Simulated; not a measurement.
Question: All-electron atom: Bh I in [Rn] 5f14 6d5 7s2 (the NIST ground configuration). Method: scalar-relativistic Kohn-Sham, PBE, spin-unpolarised, spherical densities, point nucleus; hard spherical wall at 15 bohr; computed with a radial shooting solver on a logarithmic mesh with Libxc functionals. Some entries of the table are withheld. Estimate them.

orbital,occ.,eigenvalue (Ry),<r> (bohr),<1/r> (bohr^-1)
1s,2,-12553.20,0.01062,169.8
2s,2,-2499.360,0.04463,39.96
2p,6,-1926.087,0.04412,29.46
3s,2,-660.4562,0.1161,14.35
3p,6,-506.6707,0.1247,11.50
3d,10,-406.2300,0.1146,10.43
4s,2,-183.2747,0.2482,(1)
4p,6,-133.5274,0.2758,5.191
4d,10,-95.25590,0.2847,4.661
4f,14,-58.36410,0.2720,4.313
5s,2,-44.95270,0.4952,2.942
5p,6,-28.69010,0.5697,2.432
5d,10,-15.10356,0.6491,2.063
6s,2,-7.22450,1.049,1.288
6p,6,-3.21048,1.331,0.9789
5f,14,-2.65596,0.8305,1.575
7s,2,-0.54020,2.872,0.4399
6d,5,-0.32279,2.215,0.5894
7p,0,-0.08247,4.943,0.2527
7d,0,0.09923,8.758,0.1330
6f,0,0.17936,9.623,(2)

Answer: 
(1) 4s <1/r> (bohr^-1): 6.273
(2) 6f <1/r> (bohr^-1): 0.1105

The calculation behind this took 0.3 s of wall time on one thread (processor not recorded).
